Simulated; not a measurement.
C4H7FSi can be A, `CC(F)C1=C[SiH2]1`, or B, `CC1(F)C=C1[SiH3]`.

Gas-phase electronic energies from the program, PBE0-D4/def2-TZVP geometries. CBS: MP2 limit from def2 TZ/QZ plus the TZ coupled-cluster correction, frozen cores. Functionals use def2-TZVPP. B3LYP here is the variant with VWN-RPA as its local correlation; programs differ in this. Each species was taken in one conformer, which may not be the lowest.

A:

Z-matrix (Å, degrees):
```
C
C 1 1.512
H 1 1.091 2 110.2
H 1 1.092 2 109.9 3 120.0
H 1 1.091 2 110.2 3 -120.4
F 2 1.389 1 108.8 3 57.7
C 2 1.479 1 112.8 3 179.8
H 2 1.097 1 110.3 3 -58.4
C 7 1.333 2 137.6 1 54.0
Si 7 1.810 2 154.2 1 -125.8
H 9 1.084 7 135.8 2 0.4
H 10 1.482 7 121.6 2 -75.9
H 10 1.482 7 121.2 2 75.5
```

B:

```xyz
13

C    -1.8200    0.7355   -0.1771
C    -0.5691    0.2049   -0.8057
F    -0.2071    1.0401   -1.8625
C    -0.1645   -1.1812   -0.9128
C     0.5507   -0.4539   -0.0907
Si    1.9565   -0.2531    1.0836
H    -2.6344    0.7567   -0.9050
H    -1.6624    1.7550    0.1823
H    -2.1174    0.1088    0.6637
H    -0.3142   -2.1439   -1.3762
H     2.6630   -1.5462    1.2635
H     2.8920    0.7649    0.5459
H     1.4270    0.2123    2.3909
```

**Question.** Which is lower in electronic energy at CCSD(T)/CBS, and by how much? (Best estimate.)

**Answer.** Computed: A, by 32.3 kJ/mol.

**Question.** Give E(B) − E(A) in kJ/mol with MP2/def2-TZVPP, CCSD(T)/def2-TZVPP, CCSD/def2-TZVPP, PBE0-D4, r2SCAN-D4, B3LYP, PBE-D4. (Estimate.)

**Answer.** The program gave: MP2/def2-TZVPP 29.8, CCSD(T)/def2-TZVPP 32.5, CCSD/def2-TZVPP 31.9, PBE0-D4 30.0, r2SCAN-D4 29.9, B3LYP 26.8, PBE-D4 27.8. None reverses the order clearly.

Largest T1 diagnostic: 0.012.

Wall-clock times of runs on species here (13 atoms): PBE-D4/def2-TZVPP single point (2 runs), 2.6 to 3.8 s each; PBE0-D4/def2-TZVPP single point (2 runs), 3.2 to 4.8 s each; r2SCAN-D4/def2-TZVPP single point (2 runs), 4 to 6 s each; PBE0-D4/def2-TZVP relaxation (2 runs), 23 to 48 s each; CCSD(T)/def2-TZVPP single point (2 runs), 7.9 to 8.1 min each. They ran on 4 threads of Intel Xeon Platinum 8488C or Intel Xeon at 2.6 GHz. The hosts were shared, and the program was a development build.
